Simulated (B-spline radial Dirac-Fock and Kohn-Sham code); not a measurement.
Binding energies of Fm³³⁺

System: Fm³³⁺, [Kr] 4d10 4f14 5s2 5p5; nuclear rms radius 5.8852 fm (A = 257).

Input file task.json (cfg lists n, l and occupation; rrms is the nuclear radius in fm):

```json
{"items": [{
  "Z": 100,
  "q": 33,
  "cfg": [[1, 0, 2], [2, 0, 2], [2, 1, 6], [3, 0, 2], [3, 1, 6], [3, 2, 10], [4, 0, 2], [4, 1, 6], [4, 2, 10], [4, 3, 14], [5, 0, 2], [5, 1, 5]],
  "A": 257,
  "rrms": 5.8852,
  "do": ["binding"]
}]}
```

Command: `python xray_run.py task.json out`

Level of theory: Dirac-Fock ΔSCF + Breit + QED; a radial atomic solver. Correlation and solid-state effects are left out. Energies are counted from the vacuum level. Subshells whose hole state is unreliable or did not converge are left out.

All terms are in eV, carry their sign (relaxation lowers the binding energy) and add up to the binding energy; ⟨r⟩ is the mean radius of the orbital in the initial state.

```
subshell  −ε (Koopmans)  relaxation    Breit      QED  binding energy  ⟨r⟩ (bohr)
      1s       144062.4      -96.01  -645.92  -346.18        142974.3       0.012
      2s        28831.3      -50.93   -84.29   -60.65         28635.4       0.049
   2p1/2        27897.6      -57.36  -139.37    -7.48         27693.4       0.040
   2p3/2        22044.0      -49.47   -69.12    -8.51         21916.9       0.051
      3s         8301.3      -23.44   -17.71   -14.23          8245.9       0.129
   3p1/2         7874.7      -25.18   -29.38    -2.20          7817.9       0.121
   3p3/2         6480.4      -21.12   -13.80    -2.39          6443.1       0.141
   3d3/2         5823.6      -24.88   -12.82     0.91          5786.8       0.121
   3d5/2         5557.2      -23.60    -8.66     0.28          5525.3       0.127
      4s         2967.2       -6.17    -4.70    -3.95          2952.4       0.277
   4p1/2         2767.5       -6.42    -7.70    -0.52          2752.9       0.274
   4d3/2         2064.8       -5.30    -2.73     0.28          2057.1       0.303
   4d5/2         1994.6       -4.84    -1.67     0.11          1988.2       0.314
   4f5/2         1586.3       -5.85    -0.70     0.28          1580.0       0.294
   4f7/2         1566.7       -5.59    -0.20     0.21          1561.1       0.298
      5s         1362.2       -0.74    -1.54    -1.24          1358.7       0.535
      5p         1189.3       -0.62    -1.48    -0.17          1187.0       0.599
```

For the deepest level, K (1s), the Breit terms make up -0.452 % of the binding energy, QED -0.242 % and orbital relaxation -0.067 %.

Spin-orbit splittings: 2p 5776.5 eV, 3p 1374.9 eV, 3d 261.6 eV, 4d 68.89 eV, 4f 18.90 eV.

Going to the tabulated ground configuration of the next ion removes an electron from O2,3 (5p), computed at 1187.0 eV. NIST lists 1150 ± 60 eV as the ionisation energy of this species (theoretical), -36.97 eV from the computed value, within the stated uncertainty.
